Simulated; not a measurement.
Reactions of Cl$_{2}$H$_{3}$InOSi, SMILES `[SiH3][O][In]([Cl])[Cl]`.

Gas-phase electronic energies from the program, PBE0-D4/def2-TZVP geometries. CBS: MP2 limit from def2 TZ/QZ plus the TZ coupled-cluster correction, frozen cores. This one scheme is used for every species. DFT in def2-TZVPP. def2 core potentials past Kr. For Ge, In, Sb, Se outer-core shells are correlated without core-valence functions, which leaves a few kJ/mol of doubt a bond. Scalar relativity is left out up to krypton. Each species was taken in one conformer, which may not be the lowest.

```csv
reaction,CCSD(T)/CBS(def2) (kJ/mol)
`[SiH3][O][In]([Cl])[Cl]` + H₂S → `[SiH3][O][In]([SH])[Cl]` + HCl,14
`[SiH3][O][In]([Cl])[Cl]` + `[NH2][SbH][OH]` → `[OH][SbH][NH][SiH3]` + `[OH][In]([Cl])[Cl]`,38
`[SiH3][O][In]([Cl])[Cl]` + `O[SiH3]` → `[SiH3][O][In]([Cl])[O][SiH3]` + HCl,67
`[SiH3][O][In]([Cl])[Cl]` + `[F][Ge][N]([SiH3])[SiH3]` → `[SiH3][N]([SiH3])[In]([Cl])[Cl]` + `[F][Ge][O][SiH3]`,?
`[SiH3][O][In]([Cl])[Cl]` + `CC(=N)[SeH]` → `N=C([SiH3])[SeH]` + `C[O][In]([Cl])[Cl]`,194
`[SiH3][O][In]([Cl])[Cl]` + H–F → `[F][In]([Cl])[Cl]` + `O[SiH3]`,-1
`[SiH3][O][In]([Cl])[Cl]` + `N[SiH2][SeH]` → `[SiH3]N[SiH2][SeH]` + `[OH][In]([Cl])[Cl]`,45
`[SiH3][O][In]([Cl])[Cl]` + `[SiH3][NH][GeH3]` → `[SiH3][N]([SiH3])[GeH3]` + `[OH][In]([Cl])[Cl]`,?
`[SiH3][O][In]([Cl])[Cl]` + CH₃OH → `C[O][In]([Cl])[Cl]` + `O[SiH3]`,?
`[SiH3][O][In]([Cl])[Cl]` + `CO[Si](N)(O)[SiH3]` → `C[O][In]([Cl])[Cl]` + `N[Si](O)([SiH3])O[SiH3]`,1
```

(1) Fill in the missing values. (An estimate is asked.)

Largest T1 diagnostic: 0.015, for `C[O][In]([Cl])[Cl]`.

## Answers

(1) The calculation gave: `[SiH3][O][In]([Cl])[Cl]` + `[F][Ge][N]([SiH3])[SiH3]` → `[SiH3][N]([SiH3])[In]([Cl])[Cl]` + `[F][Ge][O][SiH3]`: -17.7 kJ/mol; `[SiH3][O][In]([Cl])[Cl]` + `[SiH3][NH][GeH3]` → `[SiH3][N]([SiH3])[GeH3]` + `[OH][In]([Cl])[Cl]`: +39.1 kJ/mol; `[SiH3][O][In]([Cl])[Cl]` + CH₃OH → `C[O][In]([Cl])[Cl]` + `O[SiH3]`: +19.6 kJ/mol.

Wall times of runs on species here (2 to 15 atoms): PBE0-D4/def2-TZVPP single point (24 runs), 0.15 to 18 s each on 2 to 8 threads, plus one NVIDIA H100 GPU for 3 of the runs; PBE0-D4/def2-TZVP vibrational analysis (17 runs), 1.2 s to 4 min each on 2 to 8 threads, plus one NVIDIA H100 GPU for one of the runs. They ran on various AMD EPYC and Arm Neoverse processors (where recorded). Some hosts and some GPUs were shared with other jobs. The program was a development build.
